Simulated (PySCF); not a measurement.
Several structures and their simulated spectra, in scrambled order.

A. `C/N=C\[C@@H](C)NC`
B. SMILES FC1CCCCC1
C. `c1([Si](C)(C)C)ccpcn1`

Spectrum 1. 1H NMR (500 MHz, computed): δ 7.70 (d, 1H), 3.66 (s, 3H), 3.62 (m, 1H), 2.56 (s, 3H), 1.03 (d, 3H), 0.15 (br s, 1H). 13C{1H} NMR (computed): δ 176.9 (CH), 54.0 (CH), 42.1 (CH3), 38.6 (CH3), 20.2 (CH3).

Spectrum 2. 1H NMR (500 MHz, computed): δ 10.86 (m, 1H), 9.57 (m, 1H), 7.90 (m, 1H), 0.33 (s, 9H). 13C{1H} NMR (computed): δ 189.5 (CH), 173.2 (CH), 172.0 (C), 132.6 (CH), -1.4 (CH3).

Spectrum 3. 1H NMR (500 MHz, computed): δ 4.98 (m, 1H), 2.10 (m, 2H), 1.84 (m, 2H), 1.77 (m, 1H), 1.53 (m, 2H), 1.24 (m, 2H), 1.14 (m, 1H). 13C{1H} NMR (computed): δ 90.3 (CH), 35.3 (CH2), 30.0 (CH2), 24.3 (CH2).

Computed data (PySCF 2.14.0 with density-fitted response routines): PBE0/pcSseg-1 with gauge-including orbitals, geometry from GFN2-xTB. Non-relativistic, isolated molecule, one averaged value for each set of equivalent atoms, single conformer.

Chemical shifts δ = σref − σ; TMS for 1H and 13C, all at this level. Splittings of carbon signals by F and P are missing where no couplings were computed. Where no couplings were computed, multiplicities follow the n + 1 count of equivalent neighbours, and m marks all less simple cases (inequivalent or close neighbours, rings, F or P nearby). Shifts are as computed. Against solution values, carbons near 30 ppm lie about +3 ppm off and those near 130 ppm about +5 ppm. Of 1211 compounds with measured shifts, 218 miss one by over three times the rms of a fit or turn the order of signals round; such compounds aren't used in these exercises. OH and NH positions are gas-phase values without hydrogen bonding to other molecules.

Question: Which spectrum belongs to which compound?

Answer: 1–A, 2–C, 3–B.

- Spectrum 1 (A): 5 13C signals; δC 54.0 is an sp3 CH bonded to N; δC 42.1 is a methyl carbon bonded to N.
- Spectrum 2 (C): 5 13C signals; δC 189.5 is an aromatic CH next to a ring nitrogen; δC 132.6 is an aromatic CH.
- Spectrum 3 (B): 4 13C signals; δC 90.3 is an sp3 CH bonded to F; δC 35.3 is an sp3 CH2 in a ring.

Timing: 3 timed runs behind this (PBE0/pcSseg-1 NMR shielding; inputs of 18 to 22 atoms) took 31 s to 2 min of wall time each, on one thread of Arm Neoverse V1 (where recorded). Some hosts were shared, so the times are rough.
